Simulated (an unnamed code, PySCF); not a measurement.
Energy difference R1 → P1, each structure at its B3LYP-D3(BJ)/def2-TZVP stationary point, reached from a drawn start; harmonic modes at that level show minima.
R1, C4F6 (SMILES FC(F)=C(F)C(F)=C(F)F) (charge 0, multiplicity 1, Z-matrix in Å and degrees):
```
C
C 1 1.3294
F 2 1.3115 1 124.06
F 2 1.3151 3 111.95 1 -178.98
F 1 1.3505 2 118.22 3 3.24
C 1 1.4458 2 125.53 3 -176.98
C 6 1.3294 1 125.53 2 54.79
F 7 1.3115 6 124.06 1 -176.97
F 7 1.3151 8 111.95 6 -178.95
F 6 1.3505 7 118.22 8 3.25
```
P1, C4F6 (SMILES FC1=C(F)C(F)(F)C1(F)F) (charge 0, multiplicity 1):
```tsv
atom	x (Å)	y (Å)	z (Å)
F	-1.6719	-1.7919	0.0465
C	-0.7215	-0.8921	0.0809
C	0.4779	-0.8093	0.6630
F	1.1871	-1.5945	1.4342
C	0.7809	0.5584	0.1209
F	1.8224	0.6516	-0.7319
F	0.9071	1.5512	1.0258
C	-0.6350	0.4606	-0.5664
F	-0.6158	0.4832	-1.9153
F	-1.5311	1.3828	-0.1576
```

P less R. No zero-point or thermal terms. One arrangement of each flexible species, with no search for the lowest.

Cores are frozen in the correlated methods. CBS: X⁻³ extrapolation of the correlation energy, Hartree–Fock from the larger set.

Programs: unnamed code (Gaussian basis) for Hartree–Fock, density functionals and correlated methods; PySCF for the D3/D4 terms. All values are computed, each at the level named.

Q: What reaction energy does revPBE-D4/def2-TZVPP give?

A: -9.1 kcal/mol

Q: What is the computed reaction energy (MP2/CBS(cc-pVTZ, cc-pVQZ) + ΔCCSD(T)/cc-pVDZ)?

A: -12.7 kcal/mol

Q: Give the reaction energy at the level BLYP-D4/def2-TZVPP.

A: -3.6 kcal/mol

The unnamed code is an electronic-structure program.
